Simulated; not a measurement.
`C#CC[SiH2][GaH2]` + `N[SiH3]` → `[SiH3]N[SiH2][GaH2]` + `C#CC` at 298.15 K and 1 bar (ligand exchange at the Si–C bond).

Isolated molecules relaxed with PBE0-D4/def2-TZVP; ΔE leaves out vibrations. CBS: MP2 limit from def2 TZ/QZ plus the TZ coupled-cluster correction, frozen cores. This one scheme is used for every species. For Ga outer-core shells are correlated without core-valence functions, which leaves a few kJ/mol of doubt a bond. Scalar relativity is left out up to krypton. One conformer a species, not always the lowest.

```tsv
species	CCSD(T)/CBS energy (Eh)	H − E (kJ/mol)	S (J/(mol·K))
`C#CC[SiH2][GaH2]`	-2331.31162	226.2	370.4
`N[SiH3]`	-346.80422	145.6	264.3
`[SiH3]N[SiH2][GaH2]`	-2561.63827	214.0	386.1
`C#CC`	-116.49627	159.2	246.7
```

H − E and S are ideal-gas, rigid-rotor, harmonic terms from PBE0-D4/def2-TZVP, for one conformer and one mirror image of each species. 1 Eh = 2625.50 kJ/mol, R = 8.31446 J/(mol·K).

Question: By hand: ΔE, ΔH, ΔS and ΔG.

Answer: ΔE = (-2561.63827) + (-116.49627) − (-2331.31162) − (-346.80422) = -0.01870 Eh = -49.1 kJ/mol. Δ(H − E) = 214.0 + 159.2 − 226.2 − 145.6 = 1.4, so ΔH = -47.7 kJ/mol. ΔS = 386.1 + 246.7 − 370.4 − 264.3 = -1.9 J/(mol·K). ΔG = -47.7 − 298.15 × (-1.9)/1000 = -47.1 kJ/mol.

Question: By hand: the equilibrium constant, and the temperature at which ΔG would vanish if ΔH and ΔS stayed fixed.

Answer: log₁₀ K = −ΔG/(RT ln 10) = 8.3. ΔG = 0 at ΔH/ΔS = 25105 K, far beyond where these terms or the molecules hold.

The number of gas molecules stays the same, so ΔS is small and ΔH decides. A doubt of 5 kJ/mol in ΔE shifts log₁₀ K by 0.9 here. Other conformers and mirror images would add mixing entropy, several J/(mol·K) or more a flexible species. Modes under 60 cm⁻¹, often nearly free rotors, make the harmonic entropy too high. These are equilibria of isolated gas molecules and say nothing of rates. Largest T1 diagnostic: 0.013 (customary marks: 0.02 for closed shells, 0.045 for open ones).

Wall times of runs on species here (7 to 12 atoms): PBE0-D4/def2-TZVP relaxation (4 runs), 4 s to 2.3 min each; PBE0-D4/def2-TZVP vibrational analysis (4 runs), 15 s to 4 min each. They ran on 4 threads of various AMD EPYC and Arm Neoverse processors. The hosts were shared with other jobs. The program was a development build.
